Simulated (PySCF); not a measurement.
The aim was a calculation of NO2 (SMILES [O]N=O), doublet, at a GFN2-xTB geometry with PySCF with MN15/6-31G**.

Here is a job for PySCF.
```python
from pyscf import gto, scf, dft

mol = gto.Mole()
mol.atom = '''
    O     1.09987865   -0.14484153    0.00060239
    N     0.00419222    0.29484101    0.01046273
    O    -1.10354684   -0.11314435   -0.00975728
'''
mol.basis = '6-31g**'
mol.spin = 1
mol.verbose = 4
mol.build()

mf = dft.UKS(mol)
mf.xc = 'mn15'
mf.max_cycle = 3
mf.kernel()
mf.analyze()
```

The end of what the program printed (the SCF section before it and the orbital-by-orbital Mulliken populations left out):

```
spin_pop of  0 O 3dxy      0.00011
spin_pop of  0 O 3dyz     -0.00002
spin_pop of  0 O 3dz^2     0.00005
spin_pop of  0 O 3dxz     -0.00010
spin_pop of  0 O 3dx2-y2   -0.00012
spin_pop of  1 N 1s       -0.00000
spin_pop of  1 N 2s        0.13658
spin_pop of  1 N 3s        0.01097
spin_pop of  1 N 2px      -0.00458
spin_pop of  1 N 2py       0.30981
spin_pop of  1 N 2pz       0.01073
spin_pop of  1 N 3px       0.00004
spin_pop of  1 N 3py       0.00069
spin_pop of  1 N 3pz       0.00019
spin_pop of  1 N 3dxy     -0.00078
spin_pop of  1 N 3dyz     -0.00035
spin_pop of  1 N 3dz^2     0.00074
spin_pop of  1 N 3dxz     -0.00002
spin_pop of  1 N 3dx2-y2    0.00171
spin_pop of  2 O 1s       -0.00000
spin_pop of  2 O 2s       -0.00041
spin_pop of  2 O 3s        0.00032
spin_pop of  2 O 2px      -0.00113
spin_pop of  2 O 2py       0.27147
spin_pop of  2 O 2pz      -0.00477
spin_pop of  2 O 3px       0.00060
spin_pop of  2 O 3py       0.00098
spin_pop of  2 O 3pz       0.00016
spin_pop of  2 O 3dxy      0.00006
spin_pop of  2 O 3dyz     -0.00002
spin_pop of  2 O 3dz^2     0.00005
spin_pop of  2 O 3dxz     -0.00010
spin_pop of  2 O 3dx2-y2   -0.00008
 ** Mulliken Spin Density (per atom)  **
spin density of  0 O =      0.26714
spin density of  1 N =      0.46573
spin density of  2 O =      0.26714
 ** Mulliken pop alpha/beta on meta-lowdin orthogonal AOs **
 ** Mulliken pop       alpha | beta **
In total            12.00000 | 11.00000
 ** Mulliken atomic charges   ( Nelec_alpha | Nelec_beta ) **
charge of  0O =     -0.23857  (     4.25285      3.98572 )
charge of  1N =      0.47714  (     3.49429      3.02857 )
charge of  2O =     -0.23857  (     4.25285      3.98572 )
Dipole moment(X, Y, Z, Debye):  0.00479,  0.33801,  0.01200
```

### Question
Diagnose this run.

### Answer
max_cycle is too small for the SCF. The run stops unconverged after 3 cycles: `SCF not converged.` is printed earlier in the log, and `mf.analyze()` still prints the populations and dipole above from the unconverged density. Mend: leave the default of 50.
```diff
 mf.xc = 'mn15'
-mf.max_cycle = 3
 mf.kernel()
```
The mended run converges to -204.84756 Eh.
